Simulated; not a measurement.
Program: an electronic-structure code.

Input:

```yaml
crystal:
  periodic: [false, false, false]
  atoms:
    - { symbol: B, position_ang: [0.264367, -0.049069, -0.28623] }
    - { symbol: H, position_ang: [0.506164, 0.072726, 0.900305] }
    - { symbol: "N", position_ang: [1.322278, -0.446391, -1.126726] }
    - { symbol: H, position_ang: [2.248526, -0.631393, -0.770137] }
    - { symbol: H, position_ang: [1.238049, -0.578813, -2.126672] }
    - { symbol: "N", position_ang: [-1.043556, 0.22, -0.728838] }
    - { symbol: H, position_ang: [-1.772994, 0.525418, -0.099116] }
    - { symbol: H, position_ang: [-1.338491, 0.157655, -1.695046] }
    - { symbol: Br, position_ang: [-1.415894, 2.287005, 2.429151] }
    - { symbol: H, position_ang: [-0.415451, 1.504163, 1.772509] }
basis:
  gaussian: { orbitals: def2-SVP }
hamiltonian:
  xc: cam_b3lyp
neb:
  order_check: false
  images: 3
  f_tol: 0.03
  max_iterations: 8
  climbing: false
  final_atoms:
    - { symbol: B, position_ang: [0.264367, -0.049069, -0.28623] }
    - { symbol: H, position_ang: [0.506164, 0.072726, 0.900305] }
    - { symbol: "N", position_ang: [1.322278, -0.446391, -1.126726] }
    - { symbol: H, position_ang: [2.248526, -0.631393, -0.770137] }
    - { symbol: H, position_ang: [1.238049, -0.578813, -2.126672] }
    - { symbol: "N", position_ang: [-1.043556, 0.22, -0.728838] }
    - { symbol: H, position_ang: [-1.772994, 0.525418, -0.099116] }
    - { symbol: H, position_ang: [-1.338491, 0.157655, -1.695046] }
    - { symbol: Br, position_ang: [-1.415894, 2.287005, 2.429151] }
    - { symbol: H, position_ang: [-0.415451, 1.504163, 1.772509] }
  initial_path: idpp
```

Launched with:

```bash
$ dft run input.yaml --threads 4 --pin off --max-ram 5120MiB --backend cpu --events-out ev --progress --plain --runs-dir out
```

Does this input run?

The input was rejected before any iteration.

```
Error: invalid value for `neb.final_atoms`: is identical to crystal.atoms — the two endpoints must differ for a path to exist
```

Time and hardware: the CAM-B3LYP/def2-SVP path search behind this (10 atoms in its input) lasted 0.03 s of wall time on 4 threads of Arm Neoverse V1. The host was shared with other jobs. The program was a development build.
